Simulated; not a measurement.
[closo-3-(CCH)B8H7]2- (C₂H₈B₈²⁻), relaxed as a singlet with RKS PBE-D4/def2-SVPD, starting from the GFN2-xTB geometry. Force threshold 0.02 eV/Å.

A multiply charged anion in the gas phase is held together partly by the finite basis. The highest occupied level of the charge -2 singlet lies above zero (up to 3.75 eV). The electron is either unbound and held by the finite basis, or the level is raised by self-interaction error. Another isomer (singlet) lies 0.13 eV lower at PBE0-D4/def2-TZVPD; other spin states weren't run for this one.

Start:

Cartesian coordinates in Å:
```
B -0.920 1.125 -0.408
B 0.516 1.382 0.300
B 0.337 -1.407 -0.188
B 0.891 -0.736 -1.553
B -0.319 -0.169 0.715
B 0.547 0.900 -1.441
B -0.815 -0.367 -1.156
B 1.450 0.033 -0.034
C -0.942 -0.408 2.082
C -1.428 -0.632 3.174
H -1.914 1.858 -0.445
H 0.906 2.361 0.944
H 0.375 -2.591 0.158
H 1.460 -1.280 -2.509
H -1.856 -0.826 4.129
H 0.843 1.712 -2.330
H -1.750 -0.865 -1.800
H 2.618 -0.090 0.363
```

| step | energy (eV) | largest force component (eV/Å) | SCF passes |
| --- | --- | --- | --- |
| 1 | -7598.2648 | 1.824 | 21 |
| 2 | -7598.3867 | 0.460 | 21 |
| 3 | -7598.4150 | 0.106 | 19 |
| 4 | -7598.4196 | 0.070 | 21 |
| 5 | -7598.4216 | 0.033 | 21 |
| 6 | -7598.4217 | 0.025 | 21 |
| 7 | -7598.4218 | 0.012 | 14 |

Force components are those of the run's own axes.

End:

```xyz
18

B    -0.928    1.182   -0.413
B     0.518    1.439    0.295
B     0.359   -1.444   -0.208
B     0.912   -0.770   -1.583
B    -0.315   -0.131    0.691
B     0.544    0.909   -1.442
B    -0.801   -0.384   -1.138
B     1.443    0.016   -0.039
C    -0.941   -0.426    2.077
C    -1.440   -0.666    3.188
H    -1.942    1.865   -0.473
H     0.954    2.381    0.945
H     0.366   -2.597    0.198
H     1.474   -1.280   -2.545
H    -1.874   -0.877    4.153
H     0.857    1.669   -2.358
H    -1.775   -0.831   -1.742
H     2.591   -0.054    0.396
```

By distances, no bond broke or formed. The bond that changes most is B3–B5, from 1.67 to 1.73 Å (atoms count from 1).

No frequencies were taken in this run, so the end may be a saddle point.

It took 13 s on 4 threads of AMD EPYC 9R45 on a shared host.
